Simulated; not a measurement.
A set of 12 reactions (ligand exchange), with CCSD(T)/CBS values in kJ/mol:

```json
{"reaction": "`C=C[SiH2][SiH](O)O` + `[AsH3]` → `C=C[SiH2][AsH2]` + `O[SiH2]O`", "ΔE": "-45.8"}
{"reaction": "`CC(O)[SiH3]` + `CB(O)F` → `CB(F)O[SiH3]` + `CCO`", "ΔE": "-105.6"}
{"reaction": "`[GeH3][SiH]1CN1` + `CBS` → `CB[S][GeH3]` + `C1N[SiH2]1`", "ΔE": "-20.3"}
{"reaction": "`C/C=[CH]/[AlH2]` + `N[SiH2]CF` → `FC[SiH2][NH][AlH2]` + `C=CC`", "ΔE": "-122.1"}
{"reaction": "`[CH3][GaH][CH2]S` + CH₃OH → `C[O][GaH][CH3]` + CH₃SH", "ΔE": "-66.7"}
{"reaction": "`Cl[CH2][SnH3]` + `N[SiH3]` → `[SiH3][NH][SnH3]` + `CCl`", "ΔE": "-31.9"}
{"reaction": "`[SiH3]C1CC1` + `[OH][Mg][OH]` → `[OH][Mg][O][SiH3]` + `C1CC1`", "ΔE": "-121.9"}
{"reaction": "`[CH3][SnH]([AlH2])[SiH3]` + `C=C[SiH2]S` → `C=C[SiH2][S][AlH2]` + `[CH3][SnH2][SiH3]`", "ΔE": "-81.5"}
{"reaction": "`B[SiH2]CN` + `CC(O)[SiH3]` → `BOC(C)[SiH3]` + `NC[SiH3]`", "ΔE": "-176.3"}
{"reaction": "`B[SiH2]Cl` + `OB[SiH2][AlH2]` → `BOB[SiH2][AlH2]` + `[SiH3]Cl`", "ΔE": "-135.1"}
{"reaction": "`[BH2][Al]([NH2])[NH2]` + `Cl[SiH]1N[SiH2]1` → `BN1[SiH2][SiH]1Cl` + `[NH2][AlH][NH2]`", "ΔE": "-150.3"}
{"reaction": "`BNC(C)O` + `C[NH][GeH3]` → `B[N](C)[GeH3]` + `CC(N)O`", "ΔE": "-4.9"}
```

Program: an electronic-structure code. Geometries: PBE0-D4/def2-TZVP. ΔE: electronic, gas phase. CCSD(T)/CBS adds triple-zeta CCSD(T) − MP2 to the extrapolated MP2 energy (def2 sets, frozen cores). This one scheme is used for every species. DFT in def2-TZVPP. B3LYP here is the variant with VWN-RPA as its local correlation; programs differ in this. Elements past krypton have def2 core potentials. For As, Ga, Ge, Mg, Sn outer-core shells are correlated without core-valence functions, which leaves a few kJ/mol of doubt a bond. Scalar relativity is left out up to krypton. One conformer a species, not always the lowest. Close contacts that the SMILES don't draw, and that count in the energies: Al···F 2.01 Å in `FC[SiH2][NH][AlH2]`; S···Ga 2.67 Å in `[CH3][GaH][CH2]S`.

Give the mean, mean absolute and largest difference (level minus CCSD(T)/CBS, kJ/mol) for: r2SCAN-D4, B3LYP-D4, ωB97X-V, B2PLYP, PBE, r2SCAN, PBE0, B3LYP, HF/def2-TZVPP, SCS-MP2/def2-TZVPP, HF/def2-QZVPP, MP2/def2-QZVPP, SCS-MP2/def2-QZVPP, HF/CBS(def2). (An estimate is asked.)

The calculation gave: 
```csv
level,mean,mean absolute,largest
r2SCAN-D4,0.0,2.8,-4.6
B3LYP-D4,-1.4,4.5,-9.9
ωB97X-V,0.5,2.9,-9.2
B2PLYP,-2.9,4.8,-11.9
PBE,7.8,7.9,19.8
r2SCAN,0.1,2.5,-4.4
PBE0,5.4,5.4,14.7
B3LYP,-0.9,6.2,-14.2
HF/def2-TZVPP,-8.9,11.6,-25.8
SCS-MP2/def2-TZVPP,-4.7,5.0,-8.5
HF/def2-QZVPP,-9.8,12.3,-27.5
MP2/def2-QZVPP,-3.7,3.9,-9.6
SCS-MP2/def2-QZVPP,-4.8,4.9,-7.5
HF/CBS(def2),-9.9,12.4,-27.7
```

The largest T1 diagnostic in the set is 0.017, for `BOB[SiH2][AlH2]` (customary mark 0.02).

CCSD(T)/CBS is a level of theory with its own doubt, and the functionals carry their triple-zeta basis error, so these figures describe this set and don't rank the functionals.

Wall-clock times of runs on species here (4 to 14 atoms): PBE0-D4/def2-TZVPP single point (47 runs), 0.35 to 4.9 s each on 2 to 4 threads, plus one NVIDIA H100 GPU for one of the runs; r2SCAN-D4/def2-TZVPP single point (47 runs), 0.65 to 8 s each on 2 to 4 threads, plus one NVIDIA H100 GPU for one of the runs; wB97X-V/def2-TZVPP single point (47 runs), 0.8 to 14 s each on 2 to 4 threads, plus one NVIDIA H100 GPU for one of the runs; PBE0-D4/def2-TZVP relaxation (47 runs), 1.4 s to 2.9 min each on 2 to 4 threads, plus one NVIDIA H100 GPU for 2 of the runs; CCSD(T)/def2-QZVPP single point (8 runs), 14 s to 8.8 min each on 2 to 4 threads; PBE0-D4/def2-TZVP vibrational analysis (39 runs), 4.7 s to 3.9 min each on 2 to 4 threads, plus one NVIDIA H100 GPU for one of the runs. They ran on various AMD EPYC, Arm Neoverse and Intel Xeon processors (where recorded). Some hosts and some GPUs were shared, and the program was a development build.
